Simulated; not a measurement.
Correlation energies from several functionals, in hartree. Species: Yb2+ [Xe] 4f14; Hg2+ [Xe] 4f14 5d10; Cn [Rn] 5f14 6d10 7s2; He+ 1s1; Cu [Ar] 3d10 4s1. All-electron calculation, non-relativistic Kohn-Sham, LDA (Slater exchange, Perdew-Wang correlation), spin-polarised, spherical densities, point nucleus. Program: a radial shooting solver on a logarithmic mesh with Libxc functionals. Every spin shell is full or empty, so the densities are truly spherical. Functionals are evaluated on that one density, not self-consistently.

PW92: Yb2+ -7.0467; Hg2+ -8.2424; Cn -12.205; He+ -0.029195; Cu -2.5436
PZ: Yb2+ -7.0499; Hg2+ -8.2488; Cn -12.223; He+ -0.029318; Cu -2.5387
Chachiyo: Yb2+ -6.9663; Hg2+ -8.1529; Cn -12.085; He+ -0.028974; Cu -2.5035
PBE: Yb2+ -4.0940; Hg2+ -4.8559; Cn -7.4196; He+ -0.0060890; Cu -1.3406
AM05: Yb2+ -6.6219; Hg2+ -7.7707; Cn -11.581; He+ -0.025502; Cu -2.3403
OP (B88): Yb2+ -3.6195; Hg2+ -4.2139; Cn -6.1751; He+ 0; Cu -1.3185
revTPSS: Yb2+ -4.1291; Hg2+ -4.8920; Cn -7.4666; He+ 0; Cu -1.3660
r2SCAN: Yb2+ -4.1678; Hg2+ -4.8907; Cn -7.4781; He+ 0; Cu -1.3727
Tao-Mo: Yb2+ -3.9975; Hg2+ -4.7484; Cn -7.2912; He+ 0; Cu -1.2770

Time and hardware: 5 timed runs behind this took 0.04 to 0.25 s of wall time each (median 0.2 s), on one thread (processor not recorded).
